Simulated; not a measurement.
Species: Th48+. Configuration: [Kr] 4d6 (the NIST ground configuration).

Calculated with a radial shooting solver on a logarithmic mesh with Libxc functionals: non-relativistic Kohn-Sham, B86b exchange with PBE correlation, spin-unpolarised, spherical densities, point nucleus; relativity is left out, which matters for an element this heavy.

Energy parts (eV):
part                       energy
total                  -619790.76
kinetic                 619723.71
electron-nucleus      -1363906.09
Hartree                 133233.42
exchange-correlation     -8841.81

Orbitals (lengths in bohr, moments of r in powers of bohr; r(max) is where P^2 peaks; r(90%) holds 90 % of the orbital's charge):
orbital	occ.	eigenvalue (eV)	r(90%)	r(max)	<r^2>
1s	2	-98289.59	0.0299	0.01116	0.0003772
2s	2	-18882.15	0.108	0.06040	0.005798
2p	6	-18331.63	0.0957	0.04676	0.004260
3s	2	-6382.587	0.252	0.1625	0.03416
3p	6	-6123.129	0.244	0.1523	0.03114
3d	10	-5644.642	0.218	0.1188	0.02353
4s	2	-2977.517	0.482	0.3377	0.1313
4p	6	-2858.721	0.480	0.3324	0.1289
4d	6	-2646.031	0.472	0.3152	0.1205

The highest occupied level is 4d at -2646.0 eV. Summed over all electrons, <r^2> = 2.287 bohr^2, which gives a Langevin (diamagnetic) susceptibility term of -1.81 x 10^-6 cm^3/mol. The density falls to 0.001 e/bohr^3 at r = 0.91 bohr. The electron density at the nucleus is 5.262e+05 e/bohr^3.

The calculation behind this needed 0.08 s on one thread (processor not recorded).
